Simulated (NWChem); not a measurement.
```
                   SMILES    formula       geometry optimised at
-  ----------------------  ---------  --------------------------
A         [N](=C=O)[AlH2]    CH2AlNO         PBE-D3(BJ)/def2-SVP
B                 C=CCC=C       C5H8               PBE0/def2-SVP
C          C(C)[SiH](Cl)F  C2H6ClFSi         PBE-D3(BJ)/def2-SVP
D  [CH3][Ga]([CH3])[AsH2]   C2H8AsGa  B3LYP/6-31G* (spherical d)
```

**Question.** Rank by dipole moment, lowest first, as NWChem gives it at TPSS/6-311G**. Flexible species stand in one conformer each, which need not be the lowest.

**Answer.** B (0.28 D), D (1.48 D), A (1.95 D), C (2.52 D)
